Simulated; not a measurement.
Reactions of H3IOSi, SMILES `O[SiH2]I`.

Calculated with an electronic-structure code (gas phase, PBE0-D4/def2-TZVP geometries, no zero-point term in ΔE). CCSD(T)/CBS is the MP2 limit (def2-TZVPP, def2-QZVPP) plus CCSD(T) − MP2 in def2-TZVPP, frozen cores. This one scheme is used for every species. Functionals use def2-TZVPP. def2 core potentials past Kr. For I outer-core shells are correlated without core-valence functions, which leaves a few kJ/mol of doubt a bond. One conformer a species, not always the lowest.

| reaction | MP2/CBS(def2) (kcal/mol) | HF/CBS(def2) (kcal/mol) | PBE0-D4 (kcal/mol) | B2PLYP (kcal/mol) |
| --- | --- | --- | --- | --- |
| `O[SiH2]I` + `FCO[SiH2][SiH3]` → `O[SiH2]O[SiH2][SiH3]` + `FCI` | -9.1 | -8.4 | -6.0 | -9.2 |
| `O[SiH2]I` + `C=CB(N)CF` → `C=C[SiH](O)I` + `NBCF` | -4.2 | -2.5 | -3.4 | -3.4 |
| `O[SiH2]I` + `C=C[SiH](F)[SiH2]F` → `C=C[SiH2]I` + `O[SiH](F)[SiH2]F` | -3.2 | -2.5 | -2.6 | -2.7 |
| `O[SiH2]I` + `CS[SiH2]S` → `C[SiH](O)I` + `S[SiH2]S` | -14.4 | -13.8 | -13.9 | -13.9 |
| `O[SiH2]I` + `O[Si](O)(O)O` → `O[SiH2]O[Si](O)(O)O` + HI | -7.4 | -12.2 | -7.4 | -10.0 |
| `O[SiH2]I` + `C=C[Si@@H](O)O[Si@@H](C)O` → `C=C[SiH](O)O[SiH2]O` + `C[SiH](O)I` | -0.7 | 0.1 | 0.2 | 0.2 |
| `O[SiH2]I` + CH₃SH → `CS[SiH2]I` + H₂O | 5.1 | 13.7 | 5.2 | 9.3 |
| `O[SiH2]I` + `CB(O)C=O` → `CB(O)[SiH2]I` + `O=CO` | 21.5 | 22.7 | 14.6 | 19.8 |
| `O[SiH2]I` + `OCS` → `O[SiH2]OCS` + HI | -5.6 | -7.7 | -5.8 | -8.0 |
| `O[SiH2]I` + H₂ → `[SiH3]I` + H₂O | 19.5 | 16.4 | 16.8 | 18.3 |

Problem. Give the CCSD(T)/CBS values in the same order. (An estimate is asked.)

Solution. Computed: -9.2, -3.6, -3.0, -14.3, -9.4, -0.2, 6.3, 20.6, -7.1, 17.7 kcal/mol.

Largest T1 diagnostic: 0.016, for `O=CO`.

Wall-clock times of runs on species here (2 to 18 atoms): PBE0-D4/def2-TZVPP single point (28 runs), 0.05 to 14 s each on 2 to 4 threads, plus one NVIDIA H100 GPU for 4 of the runs; PBE0-D4/def2-TZVP vibrational analysis (18 runs), 0.15 s to 4.1 min each on 2 to 4 threads. They ran on various AMD EPYC, Arm Neoverse and Intel Xeon processors (where recorded). Some hosts and some GPUs were shared, so the times are rough. The program was a development build.
